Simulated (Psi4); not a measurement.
acetonitrile (C$_{2}$H$_{3}$N), singlet, geometry from GFN2-xTB. Base run: Psi4 with CAM-B3LYP/def2-TZVPD.

The Psi4 input:
```
memory 2 GB

molecule mol {
0 1
C    -0.014757    0.011163   -1.162762
C     0.003475   -0.002628    0.273792
N     0.017974   -0.013596    1.416241
H    -0.009997    1.041350   -1.516885
H     0.865048   -0.506705   -1.542852
H    -0.913176   -0.490678   -1.520130
}

set {
  basis def2-tzvpd
  reference rks
}

energy('cam-b3lyp')
print_variables()
```

Each row names what was changed in the base input (with any setting that the change needs).

| change | ΔE vs base (mEh) | basis functions | orbitals kept | dipole (D) | SCF cycles |
|---|---|---|---|---|---|
| base | 0.000 | 138 | 138 | 4.06 | 7 |
| s_tolerance = 1e-5 (with s_orthogonalization canonical) | 0.000 | 138 | 138 | 4.06 | 7 |
| s_orthogonalization = partialcholesky | 0.000 | 138 | 138 | 4.06 | 7 |
| s_tolerance = 1e-2 (with s_orthogonalization canonical) | 1.924 | 138 | 121 | 4.07 | 7 |
| s_tolerance = 1e-3 (with s_orthogonalization canonical) | 0.608 | 138 | 128 | 4.05 | 7 |
| s_orthogonalization = symmetric | 0.000 | 138 | 138 | 4.06 | 7 |
| s_tolerance = 1e-4 (with s_orthogonalization canonical) | 0.068 | 138 | 136 | 4.06 | 7 |
| puream = off | -1.420 | 156 | 156 | 4.06 | 7 |
| s_tolerance = 1e-6 (with s_orthogonalization canonical) | 0.000 | 138 | 138 | 4.06 | 7 |
